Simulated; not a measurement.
The numbers below are computed, except where a source is named.
Species: Ba II. Configuration: [Xe] 6s0.75 5d0.25 (fractional occupations, a model configuration). Code: a radial shooting solver on a logarithmic mesh with Libxc functionals. Model: scalar-relativistic Kohn-Sham, AM05, spin-polarised, spherical densities, finite nucleus; open shells are filled with parallel spins first (spin-orbit coupling, left out, can overturn this in heavy ions); Fermi nuclear charge, rms radius 4.8378 fm.

Normalised radial functions P(r) = r R(r), r in bohr:

r	6s up	5d up
0.004269	0.0337	0.0001
0.00501	0.0372	0.0001
0.005833	0.0404	0.0001
0.006845	0.0437	0.0002
0.008032	0.0466	0.0003
0.009351	0.0487	0.0005
0.01097	0.0499	0.0008
0.01277	0.0497	0.0012
0.01499	0.0476	0.0018
0.01745	0.0435	0.0027
0.02048	0.0362	0.0041
0.02384	0.0264	0.0061
0.02798	0.0126	0.0091
0.03257	-0.0034	0.0131
0.03822	-0.0226	0.0189
0.0445	-0.0417	0.0266
0.05222	-0.0605	0.0373
0.06128	-0.0748	0.0512
0.07134	-0.0806	0.0676
0.08372	-0.0752	0.0879
0.09746	-0.0569	0.1092
0.1144	-0.0236	0.1317
0.1332	0.0181	0.1500
0.1563	0.0647	0.1614
0.1819	0.1011	0.1599
0.2135	0.1182	0.1399
0.2485	0.1048	0.1002
0.2916	0.0563	0.0366
0.3422	-0.0191	-0.0442
0.3984	-0.0969	-0.1262
0.4675	-0.1582	-0.2021
0.5443	-0.1726	-0.2475
0.6387	-0.1278	-0.2518
0.7436	-0.0338	-0.2072
0.8726	0.0933	-0.1108
1.016	0.2048	0.0167
1.192	0.2740	0.1707
1.388	0.2691	0.3163
1.629	0.1823	0.4491
1.896	0.0357	0.5409
2.225	-0.1541	0.5920
2.611	-0.3389	0.5954
3.04	-0.4753	0.5604
3.567	-0.5537	0.4937
4.153	-0.5569	0.4112
4.873	-0.4895	0.3131
5.673	-0.3800	0.2202
6.657	-0.2523	0.1360
7.75	-0.1481	0.0763
9.095	-0.0715	0.0360
10.59	-0.0300	0.0150
12.43	-0.0097	0.0049
14.46	-0.0027	0.0014
16.97	-0.0005	0.0003

6s up: eigenvalue -7.655 eV, 5 radial nodes at r = 0.0316, 0.125, 0.330, 0.777, 1.96 bohr, <r> = 4.32 bohr, 90 % of the charge inside 6.19 bohr. 5d up: eigenvalue -6.966 eV, 2 radial nodes at r = 0.315, 0.997 bohr, <r> = 3.15 bohr, 90 % of the charge inside 4.92 bohr.

Timing: the calculation behind this needed 0.43 s of wall time on one thread (processor not recorded).
